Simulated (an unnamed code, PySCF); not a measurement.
strontium atom (Sr), singlet (core potentials on Sr). Base run: CASSCF(4,4)/def2-SVP (PySCF). This active space holds only two of the three 5p orbitals, so the base wavefunction breaks the atom's spherical symmetry; the other active spaces below also cut through shells.

PySCF was given this input:
```python
from pyscf import gto, scf, mcscf
import numpy

mol = gto.Mole()
mol.atom = '''
    Sr    0.00000000    0.00000000    0.00000000
'''
mol.basis = 'def2-svp'
mol.ecp = {'Sr': 'def2-svp'}
mol.verbose = 4
mol.build()

mf = scf.RHF(mol)
mf.kernel()
mc = mcscf.CASSCF(mf, 4, 4)
mc.fix_spin_(ss=0.0)
mc.kernel()
occ = numpy.linalg.eigvalsh(mc.fcisolver.make_rdm1(mc.ci, mc.ncas, mc.nelecas))[::-1]
ss = mc.fcisolver.spin_square(mc.ci, mc.ncas, mc.nelecas)[0]
print('natural occupations', occ.round(4), ' <S^2>', round(ss, 4))
```

Programs used: unnamed code, PySCF; a row that names a program was run with it.

Each row names what was changed in the base input (with any setting that the change needs).

```json
[
 {"change": "base", "ΔE vs base (kcal/mol)": "0.000", "natural occupations": "2.00 1.86 0.07 0.07", "<S^2> of the state": "0.00"},
 {"change": "active space = 8 electrons, 9 orbitals", "ΔE vs base (kcal/mol)": "(withheld)", "natural occupations": "(withheld)", "<S^2> of the state": "0.00"},
 {"change": "correction = SC-NEVPT2", "ΔE vs base (kcal/mol)": "(withheld)", "natural occupations": "2.00 1.86 0.07 0.07", "<S^2> of the state": "0.00"},
 {"change": "orbitals = fixed (CASCI); correction = SC-NEVPT2", "ΔE vs base (kcal/mol)": "(withheld)", "natural occupations": "2.00 1.90 0.05 0.05", "<S^2> of the state": "0.00"},
 {"change": "active space = 4 electrons, 6 orbitals", "ΔE vs base (kcal/mol)": "-6.51", "natural occupations": "2.00 1.85 0.05 0.05 0.05 0.00", "<S^2> of the state": "0.00"},
 {"change": "fix_spin_ = off", "ΔE vs base (kcal/mol)": "0.000", "natural occupations": "2.00 1.86 0.07 0.07", "<S^2> of the state": "0.00"},
 {"change": "start = MP2 natural orbitals", "ΔE vs base (kcal/mol)": "0.000", "natural occupations": "2.00 1.86 0.07 0.07", "<S^2> of the state": "0.00"},
 {"change": "code = unnamed", "ΔE vs base (kcal/mol)": "0.000", "natural occupations": "-", "<S^2> of the state": "-"},
 {"change": "orbitals = fixed (CASCI)", "ΔE vs base (kcal/mol)": "4.01", "natural occupations": "2.00 1.90 0.05 0.05", "<S^2> of the state": "0.00"},
 {"change": "solver = newton", "ΔE vs base (kcal/mol)": "0.000", "natural occupations": "2.00 1.86 0.07 0.07", "<S^2> of the state": "0.00"},
 {"change": "active space = 6 electrons, 4 orbitals", "ΔE vs base (kcal/mol)": "4.54", "natural occupations": "2.00 2.00 1.91 0.09", "<S^2> of the state": "0.00"}
]
```

Q: What belongs in the gaps?

A: 
- active space = 8 electrons, 9 orbitals, ΔE vs base (kcal/mol): -14.56
- active space = 8 electrons, 9 orbitals, natural occupations: 2.00 1.99 1.99 1.87 0.05 0.04 0.04 0.01 0.01
- correction = SC-NEVPT2, ΔE vs base (kcal/mol): -39.03
- orbitals = fixed (CASCI); correction = SC-NEVPT2, ΔE vs base (kcal/mol): -38.07

Active orbitals are taken around the Fermi level unless the row says otherwise; CASSCF can end in different local minima, and two programs can end on different orbitals. State-averaged rows give the lowest state.
